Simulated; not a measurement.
trans-RuH2(dmpe)2 (C12H34P4Ru). Charge 0, multiplicity 1. Geometry PBE-D4/def2-SVP.

Cartesian coordinates in Å:
```
C -0.055 -2.673 2.383
C 2.514 -2.329 1.187
C 1.525 -0.342 3.026
C 0.501 0.762 3.282
C 1.324 2.936 1.567
C -1.447 2.550 2.135
C -2.793 1.746 -1.407
C -0.310 3.047 -1.943
C -0.910 0.543 -3.237
C -1.116 -0.962 -3.071
C 1.525 -2.009 -2.543
C -0.757 -3.268 -1.379
P 0.971 -1.367 1.552
P 0.057 1.580 1.649
P -0.982 1.364 -1.548
P -0.046 -1.577 -1.653
Ru 0.000 0.000 0.000
H -1.531 -0.499 0.525
H 1.530 0.498 -0.525
H 0.509 -3.231 3.160
H -0.428 -3.382 1.618
H -0.940 -2.183 2.833
H 2.948 -2.786 2.101
H 3.249 -1.646 0.719
H 2.282 -3.137 0.464
H 2.509 0.094 2.748
H 1.686 -0.987 3.917
H 0.862 1.515 4.015
H -0.444 0.334 3.681
H 1.294 3.604 2.453
H 2.323 2.470 1.476
H 1.156 3.533 0.649
H -1.288 3.130 3.068
H -1.709 3.255 1.321
H -2.290 1.845 2.266
H -3.168 2.364 -2.249
H -2.978 2.273 -0.450
H -3.346 0.787 -1.364
H -0.790 3.489 -2.840
H 0.782 2.959 -2.101
H -0.482 3.723 -1.081
H 0.102 0.756 -3.643
H -1.650 0.999 -3.929
H -0.896 -1.526 -4.003
H -2.167 -1.184 -2.786
H 1.365 -2.738 -3.365
H 1.962 -1.074 -2.944
H 2.250 -2.424 -1.817
H -0.870 -3.833 -2.328
H -0.092 -3.842 -0.704
H -1.741 -3.157 -0.884
```

In the def2 sets Ru takes a core potential; there is no spin–orbit coupling. HSE06 is defined as in plane-wave codes, on full-range PBE exchange. Single mean-field runs in def2-SVP, def2-TZVP are fitted with def2-universal-jkfit. Another isomer (singlet) lies 0.04 eV lower at PBE0-D4/def2-TZVP; other spin states weren't run for this one.

(1) Estimate the orbital energies around the gap (eV) with PBE-D4/def2-TZVP, r2SCAN-D4/def2-TZVP, PBE0-D4/def2-SVP, PBE0-D4/def2-TZVP, HSE06-D4/def2-TZVP.

Results:

(1) 
```csv
orbital,PBE-D4/def2-TZVP,r2SCAN-D4/def2-TZVP,PBE0-D4/def2-SVP,PBE0-D4/def2-TZVP,HSE06-D4/def2-TZVP
HOMO−5,-5.73,-5.93,-6.80,-6.79,-6.41
HOMO−4,-5.65,-5.86,-6.70,-6.71,-6.32
HOMO−3,-4.77,-4.91,-5.74,-5.84,-5.45
HOMO−2,-4.38,-4.59,-5.29,-5.42,-5.03
HOMO−1,-4.28,-4.42,-5.16,-5.33,-4.94
HOMO,-3.99,-4.13,-5.05,-5.20,-4.80
LUMO,-0.02,0.49,1.23,0.76,0.39
LUMO+1,0.21,0.56,1.44,1.01,0.64
LUMO+2,0.23,0.71,1.52,1.09,0.72
LUMO+3,0.29,0.78,1.55,1.22,0.85
LUMO+4,0.59,0.92,1.89,1.49,1.12
LUMO+5,0.63,0.98,1.90,1.50,1.13
```

Time and hardware: 5 timed runs behind this (inputs of 51 atoms) needed 4.8 to 13 s of wall time each (median 7 s), on one NVIDIA H100 GPU, with 4 threads of AMD EPYC 7R13. Among them: PBE0-D4/def2-SVP single point, 4.8 s; r2SCAN-D4/def2-TZVP single point, 6 s; PBE-D4/def2-TZVP single point, 7.5 s; PBE0-D4/def2-TZVP single point, 13 s. Launch command: `dft run in.yaml --threads 4 --pin off --events-out ev --progress --plain --max-ram 66560MiB --backend cuda --devices 0, --max-vram 37GiB`. The times give a sense of scale, and aren't a controlled comparison. The hosts and some GPUs were shared with other jobs. The program was a development build.
